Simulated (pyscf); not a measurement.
`[OH][CH2][AlH2]` → `[CH3][O][AlH2]`, a concerted two-bond exchange (singlet surface; Al–C, H–O broken, C–H, Al–O formed). Optimised with ωB97X-D3(BJ)/def2-SVP in PySCF. MP2 and CC: frozen core, UHF for open shells. ΔMP2 is the change of the MP2 total energy from the triple- to the quadruple-zeta basis. Energies in kJ/mol from the reactant's lowest minimum found.

AM1 to PM7: differences of heats of formation from MOPAC, which are fitted to 298 K values and so differ in kind from electronic energies by zero-point and thermal terms. 

Q: Quick AM1 single points give ΔE‡ = 290.6 kJ/mol and ΔE = -125.5 kJ/mol. What does CCSD(T)/def2-TZVPP + ΔMP2(QZVPP) give, and how far is the quick result from it?

A: CCSD(T)/def2-TZVPP + ΔMP2(QZVPP) gives ΔE‡ = 197.0 kJ/mol and ΔE = -134.5 kJ/mol. AM1 lies 93.6 kJ/mol over it in the barrier and 9.0 kJ/mol over it in the reaction energy, so on this step it does not hold to within 12.6 kJ/mol. CCSD(T)/def2-TZVPP + ΔMP2(QZVPP) has limits of its own. On the product side the descent ends in a point that may be a rotor saddle (no frequency run), 8.9 kJ/mol over the lowest minimum found and 320.6 kJ/mol under the saddle at ωB97X-D3(BJ)/def2-TZVP. What is counted as formed (Al–O) is already present as a longer contact within the reactant molecule. HO–CH₂–AlH₂ is closed by a dative Al–O contact. HO–CH₂–AlH₂ lies 237.5 kJ/mol over its isomer H₃C–AlH–OH (electronic energy, ωB97M-D3(BJ)/def2-TZVP). H₃C–O–AlH₂ lies 102.4 kJ/mol over its isomer H₃C–AlH–OH (electronic energy, ωB97M-D3(BJ)/def2-TZVP). One saddle was located; it need not be the lowest between these sides. The CCSD(T) − MP2 part came from the unnamed code, without density fitting, on the same reference.
